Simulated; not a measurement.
`CC#CB(O)[SiH3]` + `OB(Cl)CF` → `FCB(Cl)O[SiH3]` + `CC#CBO`  (cleavage of the Si–B bond)

Computed with an electronic-structure code on PBE0-D4/def2-TZVP structures; ΔE is electronic, products minus reactants. CBS: MP2 limit from def2 TZ/QZ plus the TZ coupled-cluster correction, frozen cores. Each species was taken in one conformer, which may not be the lowest.

```tsv
level	ΔE (kcal/mol)
CCSD/def2-TZVPP	-28.3
MP2/def2-QZVPP	-29.5
```

(1) What does CCSD(T)/CBS give? (An estimate is asked.)

Largest T1 diagnostic among the species: 0.014.

Answers

(1) The program gave: -27.9 kcal/mol. The listed levels differ from it by -0.4, -1.6 kcal/mol.

From PBE to PBE0 (25 % exact exchange), in def2-TZVPP and without D4, ΔE moves by −2.2 kcal/mol. In def2-TZVPP, CCSD(T) changes the Hartree–Fock value by +6.6 kcal/mol (the triples alone add +0.9 kcal/mol) and MP2 changes it by +5.0 kcal/mol.

CCSD(T)/CBS has its own doubt, a few kJ/mol and more with outer-core shells, so smaller differences from it don't rank the levels.

Wall times of runs on species here: CCSD(T)/def2-TZVPP single point (4 runs), 44 s to 3.9 min each. They ran on 2 to 4 threads of various AMD EPYC, Arm Neoverse and Intel Xeon processors. Shared hosts; development build.
